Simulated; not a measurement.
Values are calculated unless marked as measured or tabulated.
All-electron atom: the francium ion Fr3+ in [Xe] 4f14 5d9 6s2 6p4 5f1 (not the ground configuration). Code: a radial shooting solver on a logarithmic mesh with Libxc functionals. Model: non-relativistic Kohn-Sham, r2SCAN, spin-unpolarised, spherical densities, point nucleus; meta-GGA in the generalised Kohn-Sham scheme; relativity is left out, which matters for an element this heavy.

Normalised radial functions P(r) = r R(r), r in bohr:

r,6p
0.002393,0.0033
0.002808,0.0044
0.003295,0.0060
0.003867,0.0080
0.004538,0.0107
0.005326,0.0142
0.0062,0.0185
0.007276,0.0243
0.008538,0.0317
0.01002,0.0408
0.01176,0.0519
0.0138,0.0650
0.01606,0.0792
0.01885,0.0955
0.02212,0.1122
0.02596,0.1275
0.03046,0.1387
0.03547,0.1426
0.04162,0.1357
0.04884,0.1137
0.05731,0.0738
0.06726,0.0165
0.07893,-0.0534
0.09189,-0.1213
0.1078,-0.1780
0.1265,-0.2001
0.1485,-0.1707
0.1743,-0.0848
0.2045,0.0434
0.2381,0.1723
0.2794,0.2678
0.3278,0.2768
0.3847,0.1780
0.4515,-0.0089
0.5256,-0.2145
0.6168,-0.3840
0.7238,-0.4330
0.8494,-0.3262
0.9968,-0.0820
1.17,0.2330
1.362,0.5214
1.598,0.7404
1.875,0.8264
2.201,0.7768
2.583,0.6272
3.031,0.4352
3.528,0.2650
4.14,0.1325
4.859,0.0546
5.702,0.0181
6.691,0.0047
7.852,0.0009
9.141,0.0001
10.73,0.0000
12.59,0.0000

6p: eigenvalue -37.587 eV, 4 radial nodes at r = 0.0700, 0.194, 0.448, 1.04 bohr, <r> = 2.10 bohr, 90 % of the charge inside 2.99 bohr.

Time and hardware: the run behind this took 0.14 s of wall time on one thread (processor not recorded).
